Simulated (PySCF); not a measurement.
Electrostatic solvation of a mixed set.

Computed with PySCF at PBE0/pcSseg-1, non-relativistic, each on one gas-phase PBE0-D3(BJ)/def2-SVP geometry that isn't relaxed in the solvent. The solvent is an IEF-PCM continuum (van der Waals radii × 1.2). Specific hydrogen bonds and non-electrostatic terms are outside this model. Spin–orbit coupling is left out although an atom past zinc is present.

Problem. Order them by E(solvent) − E(gas) in acetonitrile (ε = 35.69), most negative first (kJ/mol).
A. `[CH2:1]=[CH:2][CH2:3][Ge@H:4]1[CH:5]=[CH:6][CH:7]=[C:8]1[F:9]` with C1–C2–C3–Ge4 -100°, C2–C3–Ge4–C5 -40°
B. `[CH2:1]=[C:2]([CH3:3])[C:4]1=[C:5]([F:6])[CH:7]=[CH:8][GeH2:9]1` with C1–C2–C4–C5 -179°
C. `[CH2:1]=[CH:2][C:3]1=[CH:4][C:5]([F:6])=[CH:7][Ge@H:8]1[CH3:9]` with C1–C2–C3–C4 178°
D. `[F:1][CH2:2][c:3]1[cH:4][cH:5][c:6]([GeH3:7])[cH:8][cH:9]1` with F1–C2–C3–C4 -90°

Solution. D (-19.4), A (-16.1), C (-14.6), B (-11.4).

```tsv
SMILES	charge	ΔE (kJ/mol)	polarisation term (kJ/mol)	HOMO shift (eV)	dipole gas (D)	dipole solvent (D)	atoms
FCc1cc[c]([GeH3])cc1	0	-19.4	-21.9	+0.05	1.62	1.98	18
C=C[CH2][Ge@H]1[CH]=CC=[C]1F	0	-16.1	-18.1	-0.05	1.38	1.85	18
C=C[C]1=CC(F)=[CH][Ge@H]1[CH3]	0	-14.6	-16.3	+0.01	1.88	2.49	18
C=C(C)[C]1=C(F)C=[CH][GeH2]1	0	-11.4	-12.6	-0.02	0.94	1.30	18
```

The polarisation term is half the interaction of the solute with the induced surface charges.

Cost: 8 timed runs behind this (PBE0/pcSseg-1 NMR shielding; inputs of 18 atoms) needed 75 s to 2.8 min of wall time each (median 2.4 min), on one thread of Arm Neoverse N1 or Intel Xeon at 2.5 GHz. The hosts were shared with other jobs.
